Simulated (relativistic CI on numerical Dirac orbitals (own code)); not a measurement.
Md2+: what numerical and physical settings do to a radial Dirac CI calculation

Reference input:

```
atom Md  Z=101  charge=2  electrons=99
nucleus A=258  rms_radius_fm=5.8921
hamiltonian dirac-coulomb  breit=on  qed=on  c_scale=1
orbitals kli  potential=per-configuration
slater_scale 1
correlation none
mixing on
grid step=0.0125 r_max=107.9
scf mixing=0.4 start=green max_iterations=150 tolerance=2e-08 node_fill=0.05
configurations
  [Rn] 5f13
  [Rn] 5f12 7s
  [Rn] 5f12 6d
end
```

Computed lowest total energy -35700.95181 Ha, first excitation 15893.1 cm⁻¹, 39 SCF steps. Runs with settings changed; * marks those that are bad on purpose (the QED terms keep the true α when c is scaled):

```tsv
Changed	Outcome	Lowest level	ΔE (Ha)	First excitation (cm⁻¹)	SCF steps	Message
speed of light × 2, SCF mixing 0.7, node fill of the KLI weights 0	converged	5f¹³ ²F°7/2	2970	4601.0	37	
iteration limit 20	converged	5f¹³ ²F°7/2	0	15893.1	39	
Breit term off	converged	5f¹³ ²F°7/2	-53.2	14672.0	39	
nuclear radius 589.2057 fm *	converged	5f¹³ ²F°7/2	6590	18704.0	39	
grid step 0.15 *	converged	5f¹³ ²F°7/2	0.467	15807.4	39	orbitals of one symmetry overlap by 4.9e-04
```

With so few configurations and no correlation, terms lie too far apart (by 10 to 50 % near neutrality), their order can be wrong, and levels of other configurations are missing.
